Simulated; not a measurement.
The numbers below are computed, except where a source is named.
Ds CV, configuration [He] 2s2 2p2 (the NIST ground configuration). Code: a radial shooting solver on a logarithmic mesh with Libxc functionals. Model: Dirac Kohn-Sham, PBEsol, spin-unpolarised, spherical densities, point nucleus; open shells are shared between the two j in proportion to 2j + 1.

Normalised radial functions P(r) = r R(r) (large component), r in bohr:

```
   r/bohr * 2s1/2 (the largest magnitude, 4.85, reaches the edge; | marks zero)
 0.001151                             |           *
 0.001523                             |             *
 0.001999                             |              *
 0.002645                             |               *
   0.0035                             |               *
  0.00463                             |              *
 0.006078                             |            *
 0.008042                             |        *
  0.01064                             | *
  0.01408                       *     |
  0.01848              *              |
  0.02445      *                      |
  0.03235  *                          |
   0.0428   *                         |
  0.05664          *                  |
  0.07434                  *          |
  0.09836                         *   |
   0.1301                            *|
```

2s1/2: eigenvalue -50685 eV, 1 radial node at r = 0.0116 bohr, <r> = 0.0404 bohr, 90 % of the charge inside 0.0652 bohr.

The run behind this needed 0.04 s on one thread (processor not recorded).
